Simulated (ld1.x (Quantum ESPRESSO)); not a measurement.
# Logarithmic derivatives: Po, TM

| Property | Result |
| --- | --- |
| Element | Po (Z = 84) |
| Generator | ld1.x (Quantum ESPRESSO) 7.5 |
| Type | norm-conserving Troullier–Martins (Kleinman–Bylander form) |
| Functional | PBE |
| Relativity | fully relativistic |
| Frozen core | [Xe] 4f14 |
| Valence charge | 16 |
| Reference configuration | 5d10 6s2 6p3.5 (charge +0.5) |
| Partial waves | 6s (bound): rc 2.34 bohr; 6p (bound): rc 2.90 bohr; 5d (bound): rc 2.34 bohr |
| Local potential | all-electron potential smoothed inside 1.82 bohr (lloc = -2) |
| Core correction | Bessel-smoothed model core inside 1.30 bohr |

Open shells are filled in proportion to 2j + 1 (rel_dist='average').

The phase is arctan(r·u′/u) with u = r·R(r), unwrapped; energies in Ry, scanned from -5 to 5 Ry. A pole is an energy at which the radial function vanishes at the test radius. The pseudo phase is shifted by a multiple of π to meet the all-electron one at the reference energy, and phase errors are pseudo minus all-electron; the curves can meet again beyond the range given. Levels narrower than the energy grid can be missing from the lists of poles.

```csv
channel,radius (bohr),reference energy (Ry),"poles, all-electron","poles, pseudo",unbroken range about the reference energy with phases within 0.05 rad,phase error 1 Ry above the reference energy (rad)
s,3.16,-1.52,"-1.20, 4.11","-1.21, 0.94, 4.72",below 0.0,-0.011
p1/2,3.16,-0.81,-0.21,"-0.23, 3.08",below 0.9,-0.009
p3/2,3.16,-0.62,0.25,"0.21, 2.78",below 1.1,-0.011
d3/2,3.16,-2.88,"-2.87, 2.04","-2.87, 2.23",below 0.0,+0.001
d5/2,3.16,-2.63,"-2.61, 2.16","-2.61, 2.34",below 0.1,+0.001
```

Phases in the s channel:

| E (Ry) | all-electron | pseudo |
| --- | --- | --- |
| -5.00 | 1.410 | 1.410 |
| -4.74 | 1.404 | 1.404 |
| -4.48 | 1.397 | 1.397 |
| -4.22 | 1.389 | 1.389 |
| -3.96 | 1.380 | 1.380 |
| -3.70 | 1.369 | 1.369 |
| -3.44 | 1.356 | 1.355 |
| -3.18 | 1.339 | 1.339 |
| -2.92 | 1.317 | 1.316 |
| -2.66 | 1.285 | 1.284 |
| -2.40 | 1.233 | 1.232 |
| -2.14 | 1.130 | 1.128 |
| -1.88 | 0.791 | 0.786 |
| -1.62 | -0.860 | -0.861 |
| -1.36 | -1.468 | -1.468 |
| -1.10 | -1.615 | -1.617 |
| -0.84 | -1.689 | -1.694 |
| -0.58 | -1.743 | -1.752 |
| -0.32 | -1.793 | -1.813 |
| -0.06 | -1.849 | -1.893 |
| 0.20 | -1.920 | -2.040 |
| 0.46 | -2.025 | -2.554 |
| 0.72 | -2.201 | -4.289 |
| 0.98 | -2.550 | -4.751 |
| 1.24 | -3.214 | -4.960 |
| 1.50 | -3.868 | -5.211 |
| 1.76 | -4.208 | -5.747 |
| 2.02 | -4.380 | -6.723 |
| 2.28 | -4.479 | -7.277 |
| 2.54 | -4.543 | -7.499 |
| 2.80 | -4.589 | -7.611 |
| 3.06 | -4.623 | -7.680 |
| 3.32 | -4.651 | -7.726 |
| 3.58 | -4.674 | -7.761 |
| 3.84 | -4.694 | -7.788 |
| 4.10 | -4.712 | -7.811 |
| 4.36 | -4.728 | -7.830 |
| 4.62 | -4.744 | -7.848 |
| 4.88 | -4.760 | -7.864 |

The run behind this took 2.3 s of wall time on one thread (processor not recorded).
